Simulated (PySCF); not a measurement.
## [RuCp(CO)2(N2)]+: computed shieldings and shifts

[RuCp(CO)2(N2)]+, [C7H5N2O2Ru]+, point group C1.

Geometry:
```json
{"atom": "Ru1", "x (Å)": "-0.021", "y (Å)": "0.040", "z (Å)": "-0.609"}
{"atom": "C2", "x (Å)": "0.749", "y (Å)": "-1.078", "z (Å)": "1.158"}
{"atom": "C3", "x (Å)": "-0.680", "y (Å)": "-1.080", "z (Å)": "1.226"}
{"atom": "C4", "x (Å)": "-1.141", "y (Å)": "0.257", "z (Å)": "1.312"}
{"atom": "C5", "x (Å)": "0.017", "y (Å)": "1.115", "z (Å)": "1.300"}
{"atom": "C6", "x (Å)": "1.173", "y (Å)": "0.287", "z (Å)": "1.227"}
{"atom": "H7", "x (Å)": "1.395", "y (Å)": "-1.955", "z (Å)": "1.126"}
{"atom": "H8", "x (Å)": "-1.316", "y (Å)": "-1.966", "z (Å)": "1.190"}
{"atom": "H9", "x (Å)": "-2.179", "y (Å)": "0.576", "z (Å)": "1.401"}
{"atom": "H10", "x (Å)": "0.014", "y (Å)": "2.201", "z (Å)": "1.389"}
{"atom": "H11", "x (Å)": "2.205", "y (Å)": "0.638", "z (Å)": "1.225"}
{"atom": "C12", "x (Å)": "1.540", "y (Å)": "0.255", "z (Å)": "-1.686"}
{"atom": "O13", "x (Å)": "2.500", "y (Å)": "0.404", "z (Å)": "-2.268"}
{"atom": "C14", "x (Å)": "-0.908", "y (Å)": "1.458", "z (Å)": "-1.535"}
{"atom": "O15", "x (Å)": "-1.432", "y (Å)": "2.335", "z (Å)": "-2.025"}
{"atom": "N16", "x (Å)": "-0.765", "y (Å)": "-1.353", "z (Å)": "-1.857"}
{"atom": "N17", "x (Å)": "-1.179", "y (Å)": "-2.136", "z (Å)": "-2.513"}
```

Total charge +1.

GIAO calculations in PySCF 2.14.0 with density-fitted response routines on the PBE0-D3(BJ)/def2-SVP structure: isolated species, scalar relativity only through the core potential, equivalent atoms averaged; basis pcSseg-1 (def2-TZVP on Ru).

Q: Give the isotropic shieldings (ppm) with PBE0, wB97X-D.

A: 
| atoms | environment | PBE0 | wB97X-D |
| --- | --- | --- | --- |
| O13/O15 | oxygen bonded to C | -113.1 | -116.6 |
| N17 | nitrogen bonded to N | -148.4 | -150.9 |
| N16 | nitrogen bonded to N, Ru | -48.1 | -51.8 |
| C12/C14 | carbon bonded to O, Ru | -29.3 | -31.9 |
| C2/C3/C4/C5/C6 | carbon bonded to 2 C, Ru, H | 90.6 | 91.3 |
| H7/H8/H9/H10/H11 | hydrogen on a carbon bonded to 2 C, Ru | 25.69 | 25.87 |
| HOMO–LUMO gap (eV) | – | 6.04 | 9.61 |

Q: And the chemical shifts, against references computed in the same way?

A: 
| atoms | nucleus, reference | PBE0 | wB97X-D |
| --- | --- | --- | --- |
| O13/O15 | ¹⁷O, H2O | 447.6 | 449.8 |
| N17 | ¹⁵N, NH3 | 414.1 | 414.9 |
| N16 | ¹⁵N, NH3 | 313.8 | 315.8 |
| C12/C14 | ¹³C, TMS | 213.7 | 216.5 |
| C2/C3/C4/C5/C6 | ¹³C, TMS | 93.8 | 93.3 |
| H7/H8/H9/H10/H11 | ¹H, TMS | 5.58 | 5.51 |

Q: Which part of the shielding of O13/O15 depends on the functional?

A: Diamagnetic: PBE0 399, wB97X-D 399 ppm; paramagnetic: PBE0 -512, wB97X-D -516 ppm. The diamagnetic part, set mainly by inner electrons, hardly moves; the paramagnetic part goes with low-lying magnetically allowed excitations and carries the spread.

Ru is described by an effective core potential, so it has no shielding of its own here; spin–orbit effects on the atoms bonded to it, which can be large, are absent, and the values of these neighbours are rough. The averaged C atoms aren't alike in the static structure (σ from 73 to 100 ppm); the average presumes fast exchange among these sites. Unscaled 17O shifts of doubly bonded oxygen tend to come out too high, by tens of ppm or more. Experimental scales use liquid or dissolved standards, which lie at an offset from isolated NH3 (liquid NH3: subtract about 20 ppm) and H2O (liquid H2O: subtract about 36 ppm). Unscaled 15N shifts of sp2 nitrogen come out 20 to 40 ppm too high even then.

Wall times with 17 atoms in the input: PBE0/pcSseg-1 Ru:def2-TZVP NMR shielding, 3.1 min; wB97X-D/pcSseg-1 Ru:def2-TZVP NMR shielding, 3.3 min. They ran on one thread of AMD EPYC. The times give a sense of scale, and aren't a controlled comparison. The hosts were shared, so the times are rough.
